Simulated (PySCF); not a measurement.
# Core binding energy against partial charge

C₈H₁₀O.
Z-matrix (Å and degrees, PBE0-D3(BJ)/def2-SVP geometry), rows numbered from 1:
```
C 
C   1  1.5084
O   2  1.4076  1  108.11
C   3  1.3485  2  119.25  1  -179.88
C   4  1.4025  3  116.16  2   179.72
C   5  1.3879  4  120.20  3   179.94
C   6  1.3978  5  120.59  4     0.00
C   7  1.3908  6  119.10  5     0.02
C   8  1.3967  7  121.00  6    -0.01
H   1  1.0996  2  110.37  3   179.93
H   1  1.0997  2  110.57  3    59.84
H   1  1.0997  2  110.60  3   -59.95
H   2  1.1065  1  110.73  3   120.64
H   2  1.1065  1  110.73  3  -120.64
H   5  1.0917  4  118.14  3    -0.06
H   6  1.0928  5  119.36  4   180.00
H   7  1.0918  6  120.46  5  -179.98
H   8  1.0929  7  120.02  6  -179.99
H   9  1.0901  4  120.93  3     0.03
```

Binding energies: delta-SCF UKS SCAN, pcX-2 on the ionised atom, pcseg-1 elsewhere, spin-free X2C in PySCF 2.14.0. Charges: PBE0/pcSseg-1 ground-state density, for the ionised atom.

```json
{"atom": "C7", "environment": "aromatic CH carbon", "C 1s (eV)": "289.81", "Mulliken (e)": "-0.094", "IAO (e)": "-0.178", "Hirshfeld (e)": "-0.067", "ESP (e)": "-0.270"}
{"atom": "C5", "environment": "aromatic CH carbon", "C 1s (eV)": "289.86", "Mulliken (e)": "-0.112", "IAO (e)": "-0.185", "Hirshfeld (e)": "-0.072", "ESP (e)": "-0.370"}
{"atom": "C6", "environment": "aromatic CH carbon", "C 1s (eV)": "290.11", "Mulliken (e)": "-0.081", "IAO (e)": "-0.142", "Hirshfeld (e)": "-0.049", "ESP (e)": "-0.038"}
{"atom": "C1", "environment": "methyl carbon", "C 1s (eV)": "290.89", "Mulliken (e)": "-0.250", "IAO (e)": "-0.412", "Hirshfeld (e)": "-0.117", "ESP (e)": "-0.527"}
{"atom": "C4", "environment": "aromatic carbon bearing oxygen", "C 1s (eV)": "291.72", "Mulliken (e)": "+0.227", "IAO (e)": "+0.205", "Hirshfeld (e)": "+0.074", "ESP (e)": "+0.463"}
{"atom": "C2", "environment": "sp3 carbon bound to oxygen", "C 1s (eV)": "292.31", "Mulliken (e)": "-0.047", "IAO (e)": "-0.042", "Hirshfeld (e)": "+0.013", "ESP (e)": "+0.462"}
```

Q: How well does each charge scheme correlate with the binding energies over these sites?

A: ESP: r = 0.77, slope 1.9 eV per e; Hirshfeld: r = 0.67, slope 10.3 eV per e; IAO: r = 0.49, slope 2.6 eV per e; Mulliken: r = 0.44, slope 3.0 eV per e. ESP charges have the highest r, on only 6 points.

Q: The point-charge model writes a binding energy as kq + V + constant, with V the potential of the other atoms' charges at the site. What does it give with the ESP charges?

A: V = Σ 14.40 eV Å × q/r over all other atoms: +1.64 eV at C7, +4.01 eV at C5, -1.72 eV at C6, +7.56 eV at C1, -8.14 eV at C4, -6.22 eV at C2. Fitting binding energy − V to q gives k = 15.9 eV per e and leaves an rms residual of 0.50 eV, against 0.61 eV for the fit on q alone. The model has no term for differences in relaxation between sites.

The unrestricted hole states depart most from a pure doublet (⟨S²⟩ = 0.75; over 0.85 named) for C 1s of C4 (0.87), which makes this value less certain. The structure is a single PBE0-D3(BJ)/def2-SVP conformer in the gas phase; no vibrational or solvent corrections.

Cost: of two timed runs behind this (inputs of 19 atoms), the shorter took 47 s of wall time and the longer 4.2 min, on one thread (processor not recorded). Of these: PBE0/pcSseg-1 NMR shielding, 47 s.
